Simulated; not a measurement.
Two isomers of CH3FOZn: A = `C[O][Zn][F]`, B = `FC[O][ZnH]`.

Isolated molecules relaxed with PBE0-D4/def2-TZVP; ΔE leaves out vibrations. CBS: MP2 limit from def2 TZ/QZ plus the TZ coupled-cluster correction, frozen cores. Functionals use def2-TZVPP. B3LYP here is the variant with VWN-RPA as its local correlation; programs differ in this. Scalar relativity is left out up to krypton. One conformer a species, not always the lowest.

(1) Which isomer does CCSD(T)/CBS put lower? Give the gap. (Best estimate.)

(2) Give E(B) − E(A) in kcal/mol with B3LYP-D4, MP2/def2-TZVPP, r2SCAN-D4, HF/def2-TZVPP, B3LYP, CCSD/def2-TZVPP, CCSD(T)/def2-TZVPP. (Best estimate.)

Largest T1 diagnostic: 0.017.

## Answers

(1) Computed: A, by 19.2 kcal/mol.

(2) The calculation gave: B3LYP-D4 15.9, MP2/def2-TZVPP 18.5, r2SCAN-D4 14.9, HF/def2-TZVPP 16.0, B3LYP 16.3, CCSD/def2-TZVPP 16.7, CCSD(T)/def2-TZVPP 16.2. None reverses the order clearly.

Wall-clock times of runs on species here: PBE0-D4/def2-TZVP relaxation (2 runs), 27 s to 6.3 min each. They ran on 2 to 4 threads of Arm Neoverse V1 (where recorded). Some shared hosts; development build.
